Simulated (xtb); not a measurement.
C9H11, charge +1, singlet, geometry from GFN2-xTB (a state made from the parent by changing its charge); GFN1-xTB (xtb).

The xtb input:
```
$ xtb mol.xyz --gfn 1 --chrg 1 --json

# file mol.xyz
20

C      2.73207347    -1.13644600     0.06690017
C      1.35931833    -0.58137755     0.03348589
C      0.17341678    -1.17588690     0.02039803
C     -1.13475097    -0.94398573    -0.01134151
C     -2.28867901    -1.87284303    -0.02201106
C     -1.27590113     0.46853450    -0.03358244
C     -0.19270348     1.33633332    -0.02435437
C     -0.41732952     2.81544485    -0.03940094
C      1.09051377     0.81622313     0.00910543
H      2.89885474    -1.76272288    -0.80911214
H      2.85846467    -1.75818708     0.95271055
H      3.47352687    -0.34365375     0.08147219
H     -3.22724893    -1.32807960    -0.05045356
H     -2.23002680    -2.52601092    -0.89215705
H     -2.26782739    -2.49911551     0.86939195
H     -2.29256184     0.83459859    -0.05752750
H     -0.83623378     3.13379833     0.91413886
H     -1.12590330     3.08571408    -0.81860138
H      0.51003340     3.35414579    -0.20430198
H      1.96317292     1.45353325     0.01924504
```

**Question.** What does xtb print? Leave out banner, timings and long lists.

**Answer.** 
```
   ID    Z sym.   atoms
    1    6 C      1-9
    2    1 H      10-20

           -------------------------------------------------
          |                Calculation Setup                |
           -------------------------------------------------

           -------------------------------------------------
          |                 G F N 1 - x T B                 |
           -------------------------------------------------

          ...................................................
          :                      SETUP                      :
          :.................................................:
          :  # basis functions                  58          :
          :  # atomic orbitals                  58          :
          :  # shells                           40          :
          :  # electrons                        46          :
          :  # halogen bonds                     0          :
          :  max. iterations                   250          :
          :  Hamiltonian                  GFN1-xTB          :
          :  restarted?                      false          :
          :  GBSA solvation                  false          :
          :  PC potential                    false          :
          :  electronic temp.          300.0000000     K    :
          :  accuracy                    1.0000000          :
          :  -> integral cutoff          0.2500000E+02      :
          :  -> integral neglect         0.1000000E-07      :
          :  -> SCF convergence          0.1000000E-05 Eh   :
          :  -> wf. convergence          0.2000000E-04 e    :
          :  Broyden damping             0.4000000          :
          :  net charge                          1          :
          :  unpaired electrons                  0          :
          ...................................................

 iter      E             dE          RMSdq      gap      omega  full diag
   1    -24.7730044 -0.247730E+02  0.889E+00    2.62       0.0  T
   2    -24.8424725 -0.694680E-01  0.528E+00    1.48       1.0  T
   3    -24.7918645  0.506080E-01  0.177E+00    2.73       1.0  T
   4    -24.8561829 -0.643184E-01  0.215E-01    1.85       1.0  T
   5    -24.8565459 -0.363056E-03  0.576E-02    1.82       1.0  T
   6    -24.8565788 -0.328438E-04  0.122E-02    1.82       1.8  T
   7    -24.8565804 -0.163132E-05  0.334E-03    1.82       6.7  T
   8    -24.8565805 -0.792657E-07  0.880E-04    1.82      25.4  T
   9    -24.8565805 -0.160973E-07  0.319E-04    1.82      70.0  T
  10    -24.8565805  0.474710E-09  0.294E-04    1.82      76.0  T
  11    -24.8565805 -0.912237E-09  0.127E-04    1.82     176.7  T
  12    -24.8565805 -0.313499E-09  0.934E-06    1.82    2394.9  T

   *** convergence criteria satisfied after 12 iterations ***

         :::::::::::::::::::::::::::::::::::::::::::::::::::::
         ::                     SUMMARY                     ::
         :::::::::::::::::::::::::::::::::::::::::::::::::::::
         :: total energy             -24.415155297409 Eh    ::
         :: gradient norm              0.013722502541 Eh/a0 ::
         :: HOMO-LUMO gap              1.823327572645 eV    ::
         ::.................................................::
         :: SCC energy               -24.856580502522 Eh    ::
         :: -> electrostatic           0.097815591149 Eh    ::
         :: repulsion energy           0.450385743887 Eh    ::
         :: dispersion energy         -0.008960538774 Eh    ::
         :: halogen bond corr.         0.000000000000 Eh    ::
         :: add. restraining           0.000000000000 Eh    ::
         :: total charge               1.000000000000 e     ::
         :::::::::::::::::::::::::::::::::::::::::::::::::::::

           -------------------------------------------------
          |                Property Printout                |
           -------------------------------------------------

    * Orbital Energies and Occupations

[...]
        33                         -0.2234352              -6.0800
        34                         -0.2228627              -6.0644
       ...                                ...                  ...
        58                          0.5811452              15.8138
      -------------------------------------------------------------
                  HL-Gap            0.0670061 Eh            1.8233 eV
             Fermi-level           -0.5846878 Eh          -15.9102 eV

  Mulliken/CM5 charges         n(s)   n(p)   n(d)
     1C    -0.06894 -0.21377   1.010  3.059  0.000
     2C     0.06273  0.04765   1.088  2.849  0.000
     3C     0.16233  0.15930   1.205  2.633  0.000
     4C     0.06235  0.04727   1.088  2.850  0.000
     5C    -0.06916 -0.21399   1.010  3.059  0.000
     6C    -0.00928 -0.06134   1.077  2.933  0.000
     7C     0.04226  0.02459   1.088  2.870  0.000
     8C    -0.08115 -0.22713   1.009  3.072  0.000
     9C    -0.00844 -0.06058   1.078  2.931  0.000
    10H     0.08660  0.13899   0.913  0.000  0.000
    11H     0.08637  0.13877   0.914  0.000  0.000
    12H     0.07736  0.13053   0.923  0.000  0.000
    13H     0.07720  0.13038   0.923  0.000  0.000
    14H     0.08625  0.13865   0.914  0.000  0.000
    15H     0.08625  0.13865   0.914  0.000  0.000
    16H     0.09425  0.15241   0.906  0.000  0.000
    17H     0.07756  0.13005   0.922  0.000  0.000
    18H     0.07375  0.12652   0.926  0.000  0.000
    19H     0.06730  0.12050   0.933  0.000  0.000
    20H     0.09439  0.15255   0.906  0.000  0.000

Wiberg/Mayer (AO) data.
largest (>0.10) Wiberg bond orders for each atom

 ---------------------------------------------------------------------------
     #   Z sym  total        # sym  WBO       # sym  WBO       # sym  WBO
 ---------------------------------------------------------------------------
     1   6 C    3.976 --     2 C    1.004    12 H    0.980    11 H    0.959
                            10 H    0.958
     2   6 C    3.969 --     3 C    1.570     9 C    1.217     1 C    1.004
                             6 C    0.129
     3   6 C    3.659 --     2 C    1.570     4 C    1.556     9 C    0.127
                             6 C    0.124
     4   6 C    3.969 --     3 C    1.556     6 C    1.234     5 C    1.004
                             9 C    0.127
     5   6 C    3.976 --     4 C    1.004    13 H    0.980    14 H    0.959
                            15 H    0.958
     6   6 C    3.964 --     7 C    1.425     4 C    1.234    16 H    0.943
                             2 C    0.129     3 C    0.124
     7   6 C    3.981 --     9 C    1.438     6 C    1.425     8 C    1.010
     8   6 C    3.985 --     7 C    1.010    19 H    0.982    18 H    0.969
                            17 H    0.961
     9   6 C    3.963 --     7 C    1.438     2 C    1.217    20 H    0.942
                             3 C    0.127     4 C    0.127
    10   1 H    0.995 --     1 C    0.958
    11   1 H    0.995 --     1 C    0.959
    12   1 H    0.994 --     1 C    0.980
    13   1 H    0.994 --     5 C    0.980
    14   1 H    0.995 --     5 C    0.959
    15   1 H    0.995 --     5 C    0.958
    16   1 H    0.991 --     6 C    0.943
    17   1 H    0.997 --     8 C    0.961
    18   1 H    0.996 --     8 C    0.969
    19   1 H    0.996 --     8 C    0.982
    20   1 H    0.992 --     9 C    0.942
 ---------------------------------------------------------------------------

Topologies differ in total number of bonds
Writing topology from bond orders to xtbtopo.mol

 dipole moment from electron density (au)
     X       Y       Z
   0.0701  -0.5889   0.0272  total (Debye):    1.509

           -------------------------------------------------
          | TOTAL ENERGY              -24.415155297409 Eh   |
          | GRADIENT NORM               0.013722502541 Eh/α |
          | HOMO-LUMO GAP               1.823327572645 eV   |
           -------------------------------------------------

normal termination of xtb
```
